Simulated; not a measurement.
Excited configurations of Pa: one electron is placed in a higher orbital outside [Rn] 5f2 7s2. The ground configuration is [Rn] 5f2 6d1 7s2. Calculated with a radial shooting solver on a logarithmic mesh with Libxc functionals: Dirac Kohn-Sham, PBE, spin-unpolarised, spherical densities, finite nucleus; open shells fill j = l - 1/2 first; Fermi nuclear charge, rms radius 5.6995 fm. Excitation = E - E(ground); binding = E(ion) - E, where the ion is the core of charge +1; n* = 1/sqrt(2 binding) in atomic units, and the quantum defect is n - n*.

outer orbital  excitation (eV)  binding (eV)     n*  eigenvalue (eV)  <r> (bohr)
6f5/2                    4.696         0.940  3.805           -0.422       16.46
7p1/2                    1.327         4.308  1.777           -2.284       5.103
7d3/2                    4.109         1.526  2.986           -0.723       11.22
7f5/2                    4.967         0.668  4.512           -0.366       27.55

The Delta-SCF ionisation energy is 5.635 eV (NIST Atomic Spectra Database: 5.9 eV, semi-empirical). Self-interaction in the functional shifts the binding energies and quantum defects, so they are the method's values and not measured ones. Spin polarisation and multiplet splitting are left out, so open shells lie too high by an amount that depends on their filling.

Beside tabulated values, note that spin-unpolarised runs miss the spin-polarisation part of the exchange energy of open shells.

Time and hardware: 6 timed runs behind this took 0.18 to 0.27 s of wall time each (median 0.2 s), on one thread (processor not recorded).
